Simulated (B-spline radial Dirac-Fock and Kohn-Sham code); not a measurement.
Atomic mendelevium: differential elastic cross section for electrons at 100 eV

Calculated with a radial B-spline solver, using relativistic (Dirac) partial waves in the static field of the Dirac-Fock atom with Furness-McCarthy exchange, without polarisation or absorption potentials. Below a few hundred eV the neglected polarisation potential matters, most of all at small angles.

Input of the calculation (task.json; shells as n, l, electrons):

```json
{"items": [{
  "Z": 101,
  "q": 0,
  "cfg": [[1, 0, 2], [2, 0, 2], [2, 1, 6], [3, 0, 2], [3, 1, 6], [3, 2, 10], [4, 0, 2], [4, 1, 6], [4, 2, 10], [4, 3, 14], [5, 0, 2], [5, 1, 6], [5, 2, 10], [5, 3, 13], [6, 0, 2], [6, 1, 6], [7, 0, 2]],
  "A": 258,
  "rrms": 5.8921,
  "do": "elastic",
  "energies": [[100, 0]],
  "theta": [0, 1, 2, 3, 5, 7, 10, 15, 20, 25, 30, 40, 50, 60, 70, 80, 90, 100, 110, 120, 130, 140, 150, 160, 170, 180]
}]}
```

Launch: `python xray2_run.py task.json out`

| θ (°) | dσ/dΩ (a₀²/sr) | Sherman function |
| --- | --- | --- |
| 0 | 160 | 0.000 |
| 1 | 159 | 0.001 |
| 2 | 156 | 0.002 |
| 3 | 150 | 0.003 |
| 5 | 134 | 0.005 |
| 7 | 113 | 0.008 |
| 10 | 81.1 | 0.012 |
| 15 | 38.5 | 0.023 |
| 20 | 15.1 | 0.038 |
| 25 | 4.68 | 0.053 |
| 30 | 0.941 | -0.007 |
| 40 | 0.533 | -0.406 |
| 50 | 0.998 | -0.162 |
| 60 | 0.423 | -0.073 |
| 70 | 0.0634 | 0.834 |
| 80 | 0.240 | 0.215 |
| 90 | 0.272 | -0.060 |
| 100 | 0.132 | -0.722 |
| 110 | 0.473 | -0.260 |
| 120 | 1.20 | -0.066 |
| 130 | 1.27 | -0.003 |
| 140 | 0.418 | 0.073 |
| 150 | 0.0868 | -0.001 |
| 160 | 1.73 | -0.029 |
| 170 | 4.56 | -0.012 |
| 180 | 5.99 | 0.000 |

Problem. What integrated cross sections go with this distribution?

Solution. The total elastic cross section is 31.5 a₀², the first transport cross section 9.84 a₀² and the second, weighted with (3/2) sin²θ, 7.62 a₀². The mean deflection is ⟨1 − cos θ⟩ = 0.313, and 16 % of the collisions scatter beyond 90°.

On this grid of angles the cross section has minima near 40°, 70°, 100°, 150°, from interference among the few low partial waves with large phase shifts.
